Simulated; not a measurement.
The input (input.yaml):

```yaml
crystal:
  periodic: [false, false, false]
  atoms:
    - { symbol: Sn, position_ang: [-0.7671, 1.0228, -1.6076] }
    - { symbol: Cl, position_ang: [0.9489, -1.1874, -1.3002] }
    - { symbol: H, position_ang: [-0.6107, 0.7458, -3.3347] }
    - { symbol: H, position_ang: [0.0815, 2.4382, -1.2108] }
    - { symbol: H, position_ang: [-2.3614, 0.6588, -1.1566] }
    - { symbol: H, position_ang: [-0.0636, 0.0777, 1.3575] }
    - { symbol: F, position_ang: [-0.6613, 0.9027, 0.7173] }
    - { symbol: H, position_ang: [0.9605, -1.2509, 0.4541] }
    - { symbol: "N", position_ang: [0.6981, -0.9557, 1.7251] }
    - { symbol: H, position_ang: [0.2199, -1.7286, 2.1569] }
    - { symbol: H, position_ang: [1.5552, -0.7234, 2.199] }
basis:
  gaussian: { orbitals: def2-SVP }
hamiltonian:
  xc: lda
relax:
  f_tol: 0.15
  max_steps: 25
  restrain:
    - { distance: [0, 6], at: 3.26, k: 30.0 }
    - { distance: [5, 8], at: 2.32, k: 30.0 }
    - { distance: [7, 1], at: 2.63, k: 30.0 }
    - { distance: [0, 1], at: 2.41, k: 30.0 }
    - { distance: [5, 6], at: 0.88, k: 30.0 }
    - { distance: [7, 8], at: 1.02, k: 30.0 }
```

Run as:

```bash
$ dft run input.yaml --threads 2 --pin off --max-ram 3072MiB --backend cpu --events-out ev --progress --plain --runs-dir out
```

Hardware: 2 threads of Arm Neoverse V1 (shared host).

Roughly how long does this run take, and how much memory?

25 s, with a peak of 0.15 GiB, for 15 ionic steps.
